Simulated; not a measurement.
Reactions of ClGeH4N, SMILES `[NH2][GeH2][Cl]`.

Isolated molecules relaxed with PBE0-D4/def2-TZVP; ΔE leaves out vibrations. CBS: MP2 limit from def2 TZ/QZ plus the TZ coupled-cluster correction, frozen cores. This one scheme is used for every species, atoms too. Functionals use def2-TZVPP. Open shells (•) are unrestricted, without spin–orbit coupling. Spin–orbit coupling would lower the free atoms: a little for Cl. Bonds to Ge are less sure, by a few kJ/mol each and by 10 to 20 or more in all where they break to atoms, as the def2 sets lack core-valence functions. Scalar relativity is left out up to krypton. One conformer a species, not always the lowest.

```tsv
reaction	ωB97X-V (kcal/mol)	CCSD(T)/CBS(def2) (kcal/mol)
`[NH2][GeH2][Cl]` + `FB(S)O[SiH3]` → `[NH2][GeH]([F])[Cl]` + `[SiH3]OBS`	16.5	16.7
`[NH2][GeH2][Cl]` → `[Cl][GeH]` + NH₃	33.2	30.6
`[NH2][GeH2][Cl]` + H• → `[NH2][GeH][Cl]`• + H₂	-19.5	-20.1
`[NH2][GeH2][Cl]` + `O[SiH](O)S[SiH](O)Cl` → `O[SiH](Cl)[S][GeH2][Cl]` + `N[SiH](O)O`	-7.6	-8.3
`[NH2][GeH2][Cl]` + `N[SiH2]N` → `N[SiH2][NH][GeH2][NH2]` + HCl	16.0	14.5
`[NH2][GeH2][Cl]` + Cl• → `[NH2][GeH][Cl]`• + HCl	-17.8	-17.7
`[NH2][GeH2][Cl]` + `[CH3]`• → `[NH2][GeH][Cl]`• + CH₄	-24.3	-22.9
`[NH2][GeH2][Cl]` + `FCS` → `[NH2][GeH2][S]CF` + HCl	8.2	6.9
`[NH2][GeH2][Cl]` + `CC#[C][GeH3]` → `CC#[C][GeH2][NH2]` + `[Cl][GeH3]`	3.4	3.4
`[NH2][GeH2][Cl]` + CH₃NH₂ → `C[NH][GeH2][Cl]` + NH₃	-0.7	-1.5
```

Largest T1 diagnostic: 0.014, for `[NH2][GeH][Cl]`•.

Wall times of runs on species here (2 to 14 atoms): PBE0-D4/def2-TZVPP single point (23 runs), 0.05 to 13 s each on 2 to 4 threads, plus one NVIDIA H100 GPU for 3 of the runs; PBE0-D4/def2-TZVP vibrational analysis (17 runs), 0.15 s to 4.4 min each on 2 to 4 threads. They ran on various AMD EPYC, Arm Neoverse and Intel Xeon processors (where recorded). Some hosts and some GPUs were shared, and the program was a development build.
